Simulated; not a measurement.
Species: Cm2+. Configuration: [Rn] 5f8 (the NIST ground configuration).

Calculated with a radial shooting solver on a logarithmic mesh with Libxc functionals: non-relativistic Kohn-Sham, XLYP, spin-polarised, spherical densities, point nucleus; open shells are filled with parallel spins first (spin-orbit coupling, left out, can overturn this in heavy ions); relativity is left out, which matters for an element this heavy.

Energy parts (eV):
total: -772775.13
kinetic: 772651.10
electron-nucleus: -1832386.39
Hartree: 299722.17
exchange-correlation: -12762.00

Orbitals (lengths in bohr, moments of r in powers of bohr):
orbital  occ.  eigenvalue (eV)      <r^2>
1s up       1        -109767.7  0.0003312
1s down     1        -109767.7  0.0003312
2s up       1        -19210.08   0.005069
2s down     1        -19210.01   0.005069
2p up       3        -18614.07   0.003717
2p down     3        -18614.03   0.003717
3s up       1        -4914.309    0.03034
3s down     1        -4913.324    0.03034
3p up       3        -4619.885    0.02762
3p down     3        -4618.981    0.02762
3d up       5        -4069.560    0.02081
3d down     5        -4068.897    0.02080
4s up       1        -1272.324     0.1344
4s down     1        -1271.963     0.1343
4p up       3        -1134.350     0.1343
4p down     3        -1133.963     0.1342
4d up       5        -876.4908     0.1318
4d down     5        -876.0192     0.1317
4f up       7        -517.5670     0.1209
4f down     7        -516.8100     0.1208
5s up       1        -285.8935     0.5569
5s down     1        -282.6048     0.5546
5p up       3        -231.0900     0.6037
5p down     3        -227.6633     0.6012
5d up       5        -134.5669     0.7412
5d down     5        -130.8992     0.7391
5f up       7         -23.8776      1.585
5f down     1         -20.4280      1.706
6s up       1         -49.6909      2.836
6s down     1         -47.4260      2.929
6p up       3         -34.6380      3.633
6p down     3         -32.8658      3.797

The highest occupied level is 5f down at -20.428 eV. Summed over all electrons, <r^2> = 57.54 bohr^2, which gives a Langevin (diamagnetic) susceptibility term of -45.6 x 10^-6 cm^3/mol. For comparison, the ionisation energy in NIST's Atomic Spectra Database is 20.1 eV (semi-empirical). In exact Kohn-Sham theory the highest level is minus the ionisation energy, but local and semilocal functionals leave it too shallow, through self-interaction and a potential that decays too fast; potentials with the right tail come closer. The electron density at the nucleus is 6.396e+05 e/bohr^3. The density falls to 0.001 e/bohr^3 at r = 3.69 bohr. Virial ratio -V/T = 2.00016. The spin density at the nucleus is -0.264 e/bohr^3 (1s 0.003, 2s -0.382, 3s -0.937, 4s 0.179, 5s -3.825, 6s 4.696). Spin moment in Bohr magnetons: 6.

Cost: the calculation behind this took 0.36 s of wall time on one thread (processor not recorded).
